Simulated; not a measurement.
Ideal-gas functions of C2H4F2Se (`CC(F)(F)[SeH]`) at 500 K and 1 bar, from a frequency run at PBE0-D4/def2-TZVP.

Molar mass 145.01 g/mol, point group C1 (symmetry number 1), electronic degeneracy 1, moments of inertia 98.038, 253.19, 256.159 u Å². Harmonic wavenumbers (cm⁻¹, unscaled): 156, 241, 259, 278, 317, 404, 520, 650, 772, 921, 969, 1143, 1190, 1218, 1408, 1469, 1471, 2453, 3070, 3156, 3180.

Use S(trans) = R[1.5 ln M + 2.5 ln T − 1.1517]; rotational temperatures θ = 24.2544 K / I; S(rot) = R[ln(√π/σ · √(T³/θAθBθC)) + 1.5]; for each mode x = 1.438777 ν̃/T, S = R[x/(eˣ − 1) − ln(1 − e⁻ˣ)] and H = RT x/(eˣ − 1); 1 cm⁻¹ = 0.0119627 kJ/mol; R = 8.31446 J/(mol·K).

**Question.** By hand: the entropy, in J/(mol·K).

**Answer.** Translation 181.7. Rotation: θ = 0.2474, 0.0958, 0.0947 K, giving 120.1. Vibration, mode by mode: 15.04, 11.52, 10.95, 10.39, 9.36, 7.52, 5.70, 4.22, 3.20, 2.28, 2.05, 1.38, 1.23, 1.16, 0.74, 0.64, 0.64, 0.06, 0.01, 0.01, 0.01, in all 88.1. Electronic 0.0. Sum 389.9 J/(mol·K).

**Question.** By hand: H − E and G − E in kJ/mol, counted from the electronic energy.

**Answer.** Zero-point energy ½ × 25245 × 0.0119627 = 151.0; thermal vibration 24.7; translation, rotation and pV give 4 RT = 16.6. H − E = 192.3 kJ/mol, and G − E = 192.3 − 500 × 389.9/1000 = -2.6 kJ/mol.

Vibration gives 23 % of the entropy. The sum counts one conformer and one mirror image; others add a mixing term.

Wall-clock times of runs on this molecule (9 atoms): PBE0-D4/def2-TZVP relaxation, 19 s; PBE0-D4/def2-TZVP vibrational analysis, 83 s. They ran on 4 threads of Intel Xeon Platinum 8581C. The hosts were shared, so the times are rough. The program was a development build.
